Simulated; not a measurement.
All-electron atom: Md3.75+ in [Hg] 5f(up 6.5, down 6.5) 6p(up 2.25, down 2) (fractional occupations, a model configuration). Calculated with a radial shooting solver on a logarithmic mesh with Libxc functionals: scalar-relativistic Kohn-Sham, PBEsol, spin-polarised, spherical densities, point nucleus.

Normalised radial functions P(r) = r R(r), r in bohr:

```
   r/bohr * 5d down, o 5f down (the largest magnitude, 1.36, reaches the edge; | marks zero, & curves that meet)
 0.001376                             &
 0.001602                             &
  0.00185                             &
 0.002136                             &
 0.002467                             &
 0.002849                             &
 0.003317                             &
 0.003831                             &
 0.004424                             &
 0.005109                             &
 0.005948                             &
 0.006869                             &
 0.007933                             &
 0.009161                             &
  0.01058                             &
  0.01232                             o*
  0.01423                             o*
  0.01643                             o*
  0.01897                             o *
  0.02191                             o *
  0.02551                             o  *
  0.02946                             o   *
  0.03402                             o    *
  0.03929                             |o    *
  0.04538                             |o      *
  0.05283                             |o       *
  0.06101                             | o       *
  0.07046                             |  o       *
  0.08137                             |   o      *
  0.09397                             |    o    *
   0.1094                             |     o*
   0.1263                             |  *    o
   0.1459                           * |        o
   0.1685                     *       |          o
   0.1946                *            |          o
   0.2266              *              |          o
   0.2616              *              |        o
   0.3022                  *          |     o
    0.349                          *  |o
    0.403                         o   |     *
   0.4692                   o         |               *
   0.5419              o              |                      *
   0.6258          o                  |                          *
   0.7227        o                    |                          *
   0.8414        o                    |                      *
   0.9717         o                   |                 *
    1.122           o                 |           *
    1.296              o              |       *
    1.497                 o           |   *
    1.742                    o        | *
    2.012                       o     |*
    2.324                         o   *
    2.684                          o  *
      3.1                            o*
    3.608                            o*
    4.167                             &
    4.813                             &
```

5d down: eigenvalue -180.93 eV, 2 radial nodes at r = 0.138, 0.368 bohr, <r> = 0.730 bohr, 90 % of the charge inside 1.06 bohr. 5f down: eigenvalue -44.498 eV, 1 radial node at r = 0.363 bohr, <r> = 1.04 bohr, 90 % of the charge inside 1.64 bohr.

The run behind this needed 0.41 s of wall time on one thread (processor not recorded).
